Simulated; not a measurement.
Species: P4+. Configuration: [He] 2s2 2p5 3s1 4f1 (not the ground configuration).

Method: scalar-relativistic Kohn-Sham, r2SCAN, spin-unpolarised, spherical densities, finite nucleus; meta-GGA in the generalised Kohn-Sham scheme; Fermi nuclear charge, rms radius 3.1889 fm; computed with a radial shooting solver on a logarithmic mesh with Libxc functionals.

Energy parts (eV):
part                      energy
total                  -9013.234
kinetic                 9045.521
electron-nucleus      -20611.264
Hartree                 3105.285
exchange-correlation    -552.777

Orbitals (lengths in bohr, moments of r in powers of bohr):
| orbital | occ. | eigenvalue (eV) | <1/r> |
|---|---|---|---|
| 1s | 2 | -2201.888 | 14.66 |
| 2s | 2 | -266.7398 | 2.924 |
| 2p | 5 | -216.9689 | 2.816 |
| 3s | 1 | -68.9052 | 0.9318 |
| 4f | 1 | -18.4946 | 0.3224 |

The highest occupied level is 4f at -18.495 eV. Summed over all electrons, <r^2> = 18.28 bohr^2, which gives a Langevin (diamagnetic) susceptibility term of -14.5 x 10^-6 cm^3/mol.

Time and hardware: the calculation behind this took 2.8 s of wall time on one thread (processor not recorded).
